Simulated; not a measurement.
Results of a calculation; reference values are marked as such.
Species: Hf X. Configuration: [Kr] 4d10 4f13 5s2 5p2.

Code: a radial shooting solver on a logarithmic mesh with Libxc functionals. Model: Dirac Kohn-Sham, BLYP, spin-unpolarised, spherical densities, point nucleus; open shells are shared between the two j in proportion to 2j + 1; speed of light set to 1370.36 atomic units (10 times the physical value, a model run).

Energy parts (eV):
part                      energy
total                 -389352.45
kinetic                389632.56
electron-nucleus      -918127.03
Hartree                147002.33
exchange-correlation    -7860.31

Orbitals (lengths in bohr, moments of r in powers of bohr):
orbital      occ.  eigenvalue (eV)      <r^2>
1s1/2           2        -60402.32  0.0005909
2s1/2           2        -9992.207   0.009273
2p1/2           2        -9571.980   0.006861
2p3/2           4        -9562.044   0.006873
3s1/2           2        -2372.042    0.05848
3p1/2           2        -2178.650    0.05419
3p3/2           4        -2176.549    0.05425
3d3/2           4        -1816.237    0.04237
3d5/2           6        -1815.687    0.04239
4s1/2           2        -581.2026     0.2890
4p1/2           2        -501.3590     0.3005
4p3/2           4        -500.8846     0.3009
4d3/2           4        -355.9938     0.3292
4d5/2           6        -355.8877     0.3293
4f5/2     5.57143        -168.3662     0.4468
4f7/2     7.42857        -168.3457     0.4469
5s1/2           2        -186.5047      1.423
5p1/2    0.666667        -160.9180      1.627
5p3/2     1.33333        -160.8297      1.628

The highest occupied level is 5p3/2 at -160.83 eV. The density falls to 0.001 e/bohr^3 at r = 2.43 bohr.

The calculation behind this took 0.16 s of wall time on one thread (processor not recorded).
